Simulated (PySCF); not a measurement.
B(F)(Me)2(NH3) (C2H9BFN), SMILES CB(C)F.N (of its parts, which are bonded in the computed structure), neutral, multiplicity 1.

Coordinates come from a B3LYP-D3(BJ)/def2-SVP optimisation. The structure was generated by enumeration; whether it is a known compound was not checked.

Vertical ionisation energy (IE) and electron affinity (EA) in eV. Rows of orbital energies are one-electron estimates. Where ΔSCF, EOM or ADC give a negative EA the extra electron is unbound and the value depends on the basis.

| level | IE | EA |
|---|---|---|
| −ε(HOMO), −ε(LUMO), PBE0/def2-TZVP (PySCF) | 7.42 | -0.03 |
| −ε(HOMO), −ε(LUMO), PBE/def2-TZVP (PySCF) | ? | ? |

Question: Complete the blanks. (An estimate is asked for; the answer gives what the named calculation found.)

Answer: 
- −ε(HOMO), −ε(LUMO), PBE/def2-TZVP (PySCF), IE: 5.97
- −ε(HOMO), −ε(LUMO), PBE/def2-TZVP (PySCF), EA: 0.81
